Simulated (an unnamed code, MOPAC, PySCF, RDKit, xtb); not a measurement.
Dimer: H2O (SMILES O) (first 3 atoms) with C3H6O (SMILES CC(C)=O); geometry from B3LYP-D3(BJ)/def2-TZVP.
(charge 0, multiplicity 1):
```xyz
13

O     -0.717     0.585     0.451
H     -0.625    -0.067     1.168
H     -0.588     0.095    -0.366
C      0.319     1.271     3.542
C      0.158    -0.219     3.710
C      0.516    -0.796     5.057
O     -0.246    -0.932     2.813
H      1.264     1.608     3.973
H      0.251     1.554     2.494
H     -0.479     1.771     4.099
H      0.212    -1.838     5.115
H      1.597    -0.724     5.203
H      0.050    -0.219     5.859
```

| level | interaction energy (meV) | minus MP2/CBS(aug-cc-pVDZ, aug-cc-pVTZ) + ΔCCSD(T)/aug-cc-pVDZ |
|---|---|---|
| UFF | 1053.8 | 1339.4 |
| PM7 | -278.8 | 6.9 |
| GFN1-xTB | -264.8 | 20.9 |
| GFN2-xTB | -273.1 | 12.5 |
| HF/aug-cc-pVTZ | -196.1 | 89.5 |
| PBE/def2-TZVPPD | -272.6 | 13.1 |
| PBE-D3(BJ)/def2-TZVPPD | -312.9 | -27.2 |
| BP86/6-31G* (no counterpoise) | -337.0 | -51.4 |
| B3LYP/6-311+G** (no counterpoise) | -276.8 | 8.9 |
| PBE0-D3(BJ)/def2-TZVPPD | -312.9 | -27.2 |
| BHLYP-D3(BJ)/def2-TZVPPD | -327.6 | -42.0 |
| M06-2X/def2-TZVPPD | -304.6 | -18.9 |
| CAM-B3LYP/def2-TZVPPD | -294.7 | -9.1 |
| CAM-B3LYP-D3(BJ)/def2-TZVPPD | -327.9 | -42.3 |
| B2PLYP-D4/def2-TZVPPD | -290.6 | -5.0 |
| MP2/aug-cc-pVTZ | -275.5 | 10.2 |
| MP2/CBS(aug-cc-pVDZ, aug-cc-pVTZ) | -285.6 | 0.1 |
| SCS-MP2/aug-cc-pVTZ | -240.0 | 45.7 |
| CCSD(T)/aug-cc-pVDZ | -252.2 | 33.4 |
| MP2/CBS(aug-cc-pVDZ, aug-cc-pVTZ) + ΔCCSD(T)/aug-cc-pVDZ | -285.7 | 0.0 |

 The comparison column counts from a level with limits of its own.

The rows run from -337.0 (BP86/6-31G* (no counterpoise)) to 1053.8 meV (UFF). The dispersion term adds -40.3 in PBE-D3(BJ), -33.2 in CAM-B3LYP-D3(BJ). The 3 functionals in def2-TZVPPD without D3 or D4 span 32.0, from M06-2X to PBE.

Interaction energies are E(AB) − E(A) − E(B) at the monomers' geometry in the complex; basis-set methods are counterpoise corrected. Rows marked so take none. RDKit's UFF carries no charges.

Correlated levels freeze the cores. CBS(a, b) extrapolates the correlation energy as X⁻³ and adds the Hartree–Fock energy of set b. Rows in 6-311+G**, 6-31G* carry no dispersion term and start afresh at each structure (6-31G* with six Cartesian d functions). The state that PM7 reach isn't checked; PM7 holds dispersion and hydrogen-bond terms.

Run with the unnamed code with Gaussian orbitals; MOPAC for PM7 (differences of heats of formation); PySCF for 6-311+G** rows, 6-31G* rows, M06-2X, the dispersion terms; RDKit for the force fields; xtb for the GFN methods. Values without a source in brackets are computed.
